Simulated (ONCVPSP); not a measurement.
**How hard is this promethium (Pm) ONCV potential?**

Pm (Z = 61), optimised norm-conserving Vanderbilt (ONCV), made with ONCVPSP 4.0.1 (LDA (Perdew-Wang 92), scalar-relativistic). Core [Kr], reference 4d10 4f4.5 5s2 5p6 5d0.5 6s2. Waves: 5s+6s: rc 2.35 bohr, ncon 4, nbas 9, qcut 6.8 1/bohr, 2 projectors; 5p: rc 2.80 bohr, ncon 4, nbas 7, qcut 6 1/bohr, 2 projectors, debl 0.8 Ha; 4d+5d: rc 1.25 bohr, ncon 5, nbas 9, qcut 11.6 1/bohr, 2 projectors; 4f: rc 1.65 bohr, ncon 4, nbas 9, qcut 12.4 1/bohr, 2 projectors, debl 3.1 Ha. Local part: polynomial inside 0.80 bohr (lpopt 4, dvloc0 4 Ha). Core correction: none.

In the p channel the program set the typed energies aside and used -0.885, 0.250 Ha.

**Question.** For each optimised wave give the share of its norm inside rc, the residual kinetic energy above qcut (Ha) and the cutoffs (Ha) for errors of 10, 1, 0.1 and 0.01 mHa per electron.

**Answer.**

```json
{"wave": "5s", "norm inside rc": "0.958", "residual KE": "4.4e-09", "10 mHa": "9.2", "1 mHa": "12.6", "0.1 mHa": "15.2", "0.01 mHa": "17.4"}
{"wave": "6s", "norm inside rc": "0.069", "residual KE": "3.3e-09", "10 mHa": "6.8", "1 mHa": "11.0", "0.1 mHa": "14.3", "0.01 mHa": "16.9"}
{"wave": "5p", "norm inside rc": "0.953", "residual KE": "1.3e-08", "10 mHa": "4.7", "1 mHa": "6.3", "0.1 mHa": "7.5", "0.01 mHa": "9.8"}
{"wave": "p projector 2", "norm inside rc": "0.078", "residual KE": "1.0e-08", "10 mHa": "3.6", "1 mHa": "5.1", "0.1 mHa": "7.1", "0.01 mHa": "12.1"}
{"wave": "4d", "norm inside rc": "0.969", "residual KE": "2.9e-04", "10 mHa": "54.4", "1 mHa": "62.7", "0.1 mHa": "113.8", "0.01 mHa": "188.2"}
{"wave": "5d", "norm inside rc": "0.042", "residual KE": "9.2e-05", "10 mHa": "45.3", "1 mHa": "57.2", "0.1 mHa": "67.2", "0.01 mHa": "138.8"}
{"wave": "4f", "norm inside rc": "0.881", "residual KE": "2.3e-06", "10 mHa": "49.1", "1 mHa": "56.9", "0.1 mHa": "63.1", "0.01 mHa": "69.3"}
{"wave": "f projector 2", "norm inside rc": "0.193", "residual KE": "6.7e-07", "10 mHa": "51.5", "1 mHa": "60.0", "0.1 mHa": "66.6", "0.01 mHa": "71.5"}
```

The occupied waves need 63 Ha and 114 Ha for 1 and 0.1 mHa. Note: ghosts flagged at negative energy: s at -187.2 eV; GHOST(+) flagged for p at 10.0 eV. A true bound ghost makes a file unfit for plane-wave use. Tests left out (the all-electron energies of this program are off by 10 to 40 meV for near-neutral 4f atoms).

The ONCVPSP run behind this took 6.6 s of wall time on one thread (processor not recorded).
